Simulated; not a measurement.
Values are calculated unless marked as measured or tabulated.
Problem. Isoelectronic series with 15 electrons, each ion in its NIST ground configuration. Level of theory: scalar-relativistic Kohn-Sham, PBE, spin-polarised, spherical densities, point nucleus; open shells are filled with parallel spins first (spin-orbit coupling, left out, can overturn this in heavy ions) (a radial shooting solver on a logarithmic mesh with Libxc functionals). Total energies (hartree) and orbital eigenvalues (Ry) (* marks an orbital that is empty in some or all of the ions):

ion,configuration,E (hartree),3d down*,3d up*,3p down*,3p up,3s down,3s up,2p down
Er53+,[Ne] 3s2 3p3,-10174.6865,-343.5006,-345.5065,-366.2290,-368.6651,-390.1551,-392.5996,-903.3494
Os61+,[Ne] 3s2 3p3,-13035.9447,-451.1193,-453.4200,-481.1410,-483.9329,-516.5138,-519.3233,-1173.600
U77+,[Ne] 3s2 3p3,-20176.8843,-711.6447,-714.5789,-763.6371,-767.1762,-841.0320,-844.6152,-1833.911
Fm85+,[Ne] 3s2 3p3,-24604.3805,-865.0237,-868.3032,-933.0451,-936.9820,-1047.775,-1051.765,-2228.061
Hs93+,[Ne] 3s2 3p3,-29766.4073,-1034.160,-1037.811,-1122.678,-1127.034,-1293.801,-1298.205,-2668.040

Estimate the row of Po69+ ([Ne] 3s2 3p3).

Solution. E (hartree) -16349.8027; 3d down* -573.7591; 3d up* -576.3684; 3p down* -613.3289; 3p up -616.4876; 3s down -665.6433; 3s up -668.8322; 2p down -1483.150.

Run times: 6 timed runs behind this took 0.14 to 0.15 s of wall time each (median 0.15 s), on one thread (processor not recorded).
